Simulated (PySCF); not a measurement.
Job file and geometry (Å, from GFN2-xTB) of an NMR shielding run on SMILES C(#C)[SiH2][Ge@H]([GeH3])[NH]C, C₃H₁₁Ge₂NSi, GIAO PBE0/pcSseg-1 NMR shielding, non-relativistic, gas phase in PySCF 2.14.0, density-fitted response routines; density fitting, a coarse starting grid and PySCF grid level 2 are the driver's defaults:

```
$ OMP_NUM_THREADS=1 python probes_run.py task.json out

{"job": {"kind": "nmr", "xc": "PBE0", "basis": "pcSseg-1"}, "charge": 0, "multiplicity": 1}
C      3.333642     0.577136    -1.604074
C      2.646416     1.106968    -0.770346
Si     1.525981     1.837322     0.508908
Ge    -0.304768     0.367748     0.772364
Ge     0.002647    -1.996093     1.278266
N     -1.361236     0.602249    -0.717216
C     -2.579337    -0.176070    -0.838172
H      3.948915     0.128796    -2.331501
H      2.297445     1.955433     1.752129
H      1.100484     3.160233     0.042334
H     -1.291429     0.835137     1.853482
H      0.708767    -2.298318     2.570956
H     -1.264554    -2.808130     1.383285
H      0.811017    -2.759640     0.258853
H     -0.854791     0.584977    -1.594087
H     -3.207315     0.231128    -1.633031
H     -3.123483    -0.104054     0.103820
H     -2.397159    -1.238504    -1.047627
```

Q: Write the output of this run.

A: 
```
coarse grid: 69096 points
cycle   1  E = -4617.6699373740  dE = -8.764e-01  |g| = 1.251e+00  |ddm| = 4.049e+00
cycle   2  E = -4617.5744413344  dE =  9.550e-02  |g| = 1.339e+00  |ddm| = 1.561e+00
cycle   3  E = -4617.7837288043  dE = -2.093e-01  |g| = 2.477e-01  |ddm| = 1.134e+00
cycle   4  E = -4617.7960239088  dE = -1.230e-02  |g| = 8.448e-02  |ddm| = 2.728e-01
cycle   5  E = -4617.7972669554  dE = -1.243e-03  |g| = 2.127e-02  |ddm| = 8.503e-02
cycle   6  E = -4617.7973567018  dE = -8.975e-05  |g| = 1.082e-02  |ddm| = 2.248e-02
cycle   7  E = -4617.7973843834  dE = -2.768e-05  |g| = 1.947e-03  |ddm| = 8.723e-03
cycle   8  E = -4617.7973854337  dE = -1.050e-06  |g| = 4.877e-04  |ddm| = 2.669e-03
final grid: 141712 points
cycle   9  E = -4617.7973479113  dE = -6.203e-08  |g| = 6.549e-04  |ddm| = 2.929e-03
cycle  10  E = -4617.7973477795  dE =  1.318e-07  |g| = 1.023e-03  |ddm| = 1.179e-03
cycle  11  E = -4617.7973479712  dE = -1.917e-07  |g| = 2.352e-04  |ddm| = 7.541e-04
cycle  12  E = -4617.7973479842  dE = -1.300e-08  |g| = 1.508e-05  |ddm| = 1.604e-04
cycle  13  E = -4617.7973479843  dE = -6.366e-11  |g| = 7.260e-06  |ddm| = 2.445e-05
converged SCF energy = -4617.7973479843

GIAO shielding tensors (ppm)
atom      isotropic    diamagn.    paramagn.     s11        s22        s33       span
  0 C       79.542     259.350    -179.807     -5.329     -3.823    247.780    253.109
  1 C      103.539     261.233    -157.694      7.550     13.306    289.761    282.210
  2 Si     439.269     879.908    -440.639    422.333    441.492    453.983     31.650
  3 Ge    1439.756    2759.598   -1319.842   1261.893   1390.119   1667.255    405.362
  4 Ge    1708.858    2756.629   -1047.771   1674.394   1701.249   1750.931     76.537
  5 N      254.920     327.468     -72.548    222.131    246.817    295.813     73.682
  6 C      148.191     244.824     -96.633    124.415    135.283    184.874     60.458
  7 H       29.687      32.681      -2.993     24.245     24.882     39.935     15.689
  8 H       27.243      26.859       0.384     23.550     25.144     33.035      9.484
  9 H       27.145      27.066       0.080     23.275     25.161     33.001      9.727
 10 H       26.646      30.810      -4.164     20.270     22.247     37.420     17.150
 11 H       28.634      29.629      -0.995     21.915     22.685     41.301     19.386
 12 H       28.047      29.850      -1.803     20.870     23.297     39.974     19.103
 13 H       28.402      30.611      -2.208     21.540     23.298     40.369     18.830
 14 H       32.249      37.317      -5.067     21.563     32.367     42.818     21.256
 15 H       28.603      28.137       0.466     23.039     25.913     36.859     13.820
 16 H       29.251      30.006      -0.756     25.276     26.658     35.818     10.542
 17 H       28.841      30.670      -1.830     23.262     27.872     35.388     12.126
```

Relativistic effects, spin–orbit coupling among them, are left out; they matter for Ge and for the light atoms bonded to it.

Size and cost of the density-fitted run: 229 basis functions, 2.2 min wall time on 1 thread of an Arm Neoverse N1, shared host; peak memory 1 GiB.
